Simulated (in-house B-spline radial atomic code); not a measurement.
Radial electron density of Cf VIII (Cf7+), [Rn] 5f5. Computed with a radial B-spline atomic code at the basis-set limit: Dirac-Kohn-Sham BP86, spherical fractional occupations, Fermi nucleus of rms radius 5.84348 fm.

Columns: r (bohr), 4πr²n(r) (electrons per bohr), bar.

```
0.000253    5.092 #
0.000314    6.971 ##
 0.00039    9.467 ##
0.000484    12.74 ###
  0.0006    16.98 ####
0.000745    22.51 #####
0.000924    29.53 #######
 0.00115    38.53 #########
 0.00142    49.21 ###########
 0.00177    62.65 ##############
 0.00219    77.81 ##################
 0.00272    95.05 ######################
 0.00337      113 ##########################
 0.00419    130.7 ##############################
 0.00519    145.4 #################################
 0.00644    155.2 ####################################
   0.008    158.1 ####################################
 0.00992    153.8 ###################################
  0.0123    145.1 #################################
  0.0153    137.9 ################################
   0.019      140 ################################
  0.0235    154.6 ###################################
  0.0292      177 #########################################
  0.0362      192 ############################################
  0.0449    186.8 ###########################################
  0.0558    166.6 ######################################
  0.0692      157 ####################################
  0.0858      173 ########################################
   0.107      190 ############################################
   0.132      171 #######################################
   0.164    131.4 ##############################
   0.203    123.5 ############################
   0.252    140.2 ################################
   0.313    125.2 #############################
   0.389    79.68 ##################
   0.482     52.8 ############
   0.599    47.44 ###########
   0.743    38.74 #########
   0.921       26 ######
    1.14    17.41 ####
    1.42    10.94 ###
    1.76    5.106 #
    2.18    1.477 
    2.71    0.225 
    3.36  0.01697 
    4.17 0.0005335 
    5.18 5.204e-06
```

On this grid the curve has 4 maxima, near 0.008, 0.0362, 0.107, 0.252 bohr.

The 5f7/2 radial function P(r) = rR(r), positive near the nucleus, with its small component Q(r) (sign convention: Q ≈ (P' + κP/r)/2c):

| r (bohr) | P | Q |
| --- | --- | --- |
| 0.019 | 0.001975 | -0.0001664 |
| 0.0292 | 0.008543 | -0.0007006 |
| 0.0449 | 0.03311 | -0.002621 |
| 0.0692 | 0.1097 | -0.008297 |
| 0.107 | 0.2884 | -0.02072 |
| 0.164 | 0.5261 | -0.03627 |
| 0.252 | 0.5424 | -0.03932 |
| 0.389 | -0.01502 | -0.01719 |
| 0.599 | -0.8377 | 0.01117 |
| 0.921 | -1.084 | 0.01876 |
| 1.42 | -0.6542 | 0.01004 |
| 2.18 | -0.1872 | 0.002508 |
| 3.36 | -0.0177 | 0.000213 |

Run time: the calculation behind this took 2.1 s of wall time on one thread (processor not recorded).
